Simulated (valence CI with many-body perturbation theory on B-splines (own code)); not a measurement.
Bh101+: electric-dipole lines

Method: valence CI with perturbative core correlation (CI+MBPT): four valence electrons over a frozen Dirac-Fock core [He], a basis of 11 s, 11 p, 9 d, 7 f, 5 g, 2 h, 1 i functions for each j, with the one-electron correlation potential Σ1 (screened to all orders), the two-electron term Σ2, the three-electron term Σ3, Breit, model QED; selected single and double excitations, second order for the rest (own B-spline code, finite nucleus).

The last digits are not significant, and no measured levels were compared; by estimate large intervals hold to a few tenths of a per cent, small ones and those within an open d or f shell to about a per cent. Among the levels kept, up to 280 cm⁻¹ of a level comes from second order outside the variational space, and about a tenth of that is noise between levels of different J, which matters for small intervals.

Lines 51 to 100 of 235 in falling wavelength, among levels below 35743 eV, chosen from the strongest by gf and those to the six lowest levels. Wavelengths and rates use the calculated energies. Electric multipoles are in the length gauge, E1 and E2 with the static RPA response of the core. Weak lines are less certain than strong ones. Lines between different terms over intervals too small for the method are left out, as are lines whose strength nearly cancels. The highest levels of a list are the least certain.

Levels are named by their leading jj configuration (3d3/2^4 stands for four electrons in 3d with j = 3/2), which in mixed levels can hold well under half, so a name can repeat and another be missing. Letters in brackets count levels of one name in rising energy.

```tsv
λ vac (Å)	Upper	Lower	A (s⁻¹)	log gf	Branch %
19.68	(2s 2p1/2 2p3/2^2) J=1 [a]	(2s^2 2p3/2^2) J=2	5.68e+10	-2.01	0.0
19.48	(2s 2p1/2 2p3/2^2) J=1 [b]	(2s^2 2p3/2^2) J=2	2.10e+09	-3.45	0.0
19.35	(2p1/2 2p3/2^3) J=1	(2s 2p3/2^3) J=2	9.75e+10	-1.78	0.0
19.02	(2p1/2 2p3/2^3) J=2	(2s 2p3/2^3) J=2	6.38e+10	-1.76	0.0
18.86	(2s 2p1/2^2 3d5/2) J=3	(2s 2p1/2^2 3p3/2) J=2	1.03e+12	-0.42	0.0
18.63	(2s 2p1/2^2 3d5/2) J=2	(2s 2p1/2^2 3p3/2) J=1	1.04e+12	-0.57	0.0
18.61	(2s^2 2p1/2 3d5/2) J=2	(2s^2 2p1/2 3p3/2) J=1	1.07e+12	-0.56	0.0
18.53	(2s^2 2p1/2 3d5/2) J=3	(2s^2 2p1/2 3p3/2) J=2	1.15e+12	-0.38	0.0
18.52	(2s^2 2p1/2 3d5/2) J=2	(2s^2 2p1/2 3p3/2) J=2	1.35e+11	-1.46	0.0
18.20	(2s 2p1/2^2 3d5/2) J=2	(2s 2p1/2^2 3p3/2) J=2	1.29e+11	-1.49	0.0
18.03	(2p1/2^2 2p3/2^2) J=0	(2s 2p1/2 2p3/2^2) J=1 [b]	3.35e+11	-1.79	0.0
17.92	(2s 2p1/2^2 2p3/2) J=1	(2s^2 2p1/2 2p3/2) J=2	1.20e+11	-1.76	0.0
17.87	(2p1/2^2 2p3/2^2) J=0	(2s 2p1/2 2p3/2^2) J=1 [a]	1.03e+10	-3.31	0.0
17.64	(2s 2p1/2^2 2p3/2) J=1	(2s^2 2p1/2 2p3/2) J=1	2.51e+10	-2.45	0.0
16.35	(2p1/2^2 2p3/2^2) J=2	(2s 2p1/2 2p3/2^2) J=3	2.14e+11	-1.37	0.0
15.54	(2p1/2^2 2p3/2^2) J=2	(2s 2p1/2 2p3/2^2) J=2 [a]	5.93e+10	-1.97	0.0
11.56	(2s 2p1/2^2 3d5/2) J=2	(2s^2 2p1/2 3d3/2) J=1	5.66e+09	-3.25	0.0
5.983	(2s^2 2p1/2 3p3/2) J=1	(2s 2p1/2^2 3p1/2) J=0	8.58e+10	-2.86	0.1
5.971	(2s^2 2p1/2 3p3/2) J=2	(2s 2p1/2^2 3p1/2) J=1	2.76e+10	-3.13	0.0
5.405	(2s^2 2p1/2 3d3/2) J=1	(2s 2p1/2^2 3s) J=0	6.11e+11	-2.10	0.0
5.224	(2s^2 2p1/2 3d3/2) J=1	(2s 2p1/2^2 3s) J=1	1.10e+11	-2.87	0.0
4.698	(2s^2 2p1/2 3d3/2) J=1	(2s^2 2p1/2 3p1/2) J=0	3.49e+13	-0.46	0.3
4.596	(2s 2p1/2^2 3d3/2) J=1	(2s 2p1/2^2 3p1/2) J=0	3.85e+13	-0.44	3.2
4.590	(2s 2p1/2^2 3p3/2) J=1	(2s 2p1/2^2 3s) J=0	5.25e+13	-0.30	3.5
4.584	(2s 2p1/2^2 3d3/2) J=1	(2s 2p1/2^2 3p1/2) J=1	1.97e+13	-0.73	1.6
4.580	(2s 2p1/2^2 3d3/2) J=2	(2s 2p1/2^2 3p1/2) J=1	5.76e+13	-0.04	4.2
4.560	(2s^2 2p1/2 3d3/2) J=2	(2s^2 2p1/2 3p1/2) J=1	5.82e+13	-0.04	4.6
4.514	(2s^2 2p1/2 3d3/2) J=1	(2s^2 2p1/2 3p1/2) J=1	2.06e+13	-0.72	0.2
4.489	(2s^2 2p1/2 3p3/2) J=2	(2s^2 2p1/2 3s) J=1	8.54e+13	0.11	74.1
4.484	(2s^2 2p1/2 3p3/2) J=1	(2s^2 2p1/2 3s) J=1	2.90e+13	-0.58	27.8
4.484	(2s 2p1/2^2 3p3/2) J=2	(2s 2p1/2^2 3s) J=1	8.51e+13	0.11	47.1
4.481	(2s^2 2p1/2 3p3/2) J=1	(2s^2 2p1/2 3s) J=0	5.77e+13	-0.28	55.1
4.459	(2s 2p1/2^2 3p3/2) J=1	(2s 2p1/2^2 3s) J=1	2.96e+13	-0.58	2.0
4.257	(2s^2 2p1/2 3d5/2) J=2	(2s 2p1/2^2 3s) J=1	8.84e+11	-1.92	0.0
4.070	(2s 2p1/2^2 3p3/2) J=1	(2s^2 2p1/2 3p1/2) J=0	2.05e+12	-1.82	0.1
3.950	(2s 2p1/2^2 3p3/2) J=2	(2s^2 2p1/2 3p1/2) J=1	4.08e+10	-3.32	0.0
3.931	(2s 2p1/2^2 3p3/2) J=1	(2s^2 2p1/2 3p1/2) J=1	1.62e+11	-2.95	0.0
3.781	(2s 2p1/2^2 3d5/2) J=2	(2s 2p1/2^2 3p1/2) J=1	5.29e+10	-3.25	0.0
3.655	(2s 2p1/2^2 3d3/2) J=1	(2s^2 2p1/2 3s) J=0	1.19e+11	-3.15	0.0
3.655	(2s 2p1/2^2 3d3/2) J=2	(2s^2 2p1/2 3s) J=1	7.44e+10	-3.13	0.0
2.148	(2s^2 2p1/2 4p1/2) J=0	(2s 2p1/2^2 3p3/2) J=1	1.45e+12	-3.00	0.2
2.029	(2s^2 2p3/2 3s) J=1	(2s^2 2p1/2 3p3/2) J=2	7.80e+11	-2.84	0.0
2.017	(2s^2 2p1/2 4p1/2) J=1	(2s^2 2p1/2 3d3/2) J=1	2.90e+13	-1.28	3.9
2.008	(2s^2 2p1/2 4p1/2) J=1	(2s^2 2p1/2 3d3/2) J=2	1.41e+14	-0.59	18.9
2.006	(2s^2 2p1/2 4p1/2) J=0	(2s^2 2p1/2 3d3/2) J=1	1.65e+14	-1.00	22.5
2.006	(2s^2 2p3/2 3p1/2) J=1	(2s^2 2p1/2 3d3/2) J=2	8.04e+11	-2.84	1.0
1.995	(2s^2 2p1/2 4s) J=0	(2s^2 2p1/2 3p3/2) J=1	4.51e+14	-0.57	36.7
1.994	(2s^2 2p1/2 4s) J=1	(2s^2 2p1/2 3p3/2) J=1	7.47e+13	-0.87	5.4
1.993	(2s^2 2p1/2 4s) J=1	(2s^2 2p1/2 3p3/2) J=2	3.77e+14	-0.17	27.5
1.528	(2s^2 2p3/2^2) J=2	(2s 2p1/2^2 2p3/2) J=1	2.78e+12	-2.31	24.6
```

The calculation behind this took 2.7 min (wall time) on one thread of Arm Neoverse V2. The host was shared with other jobs.
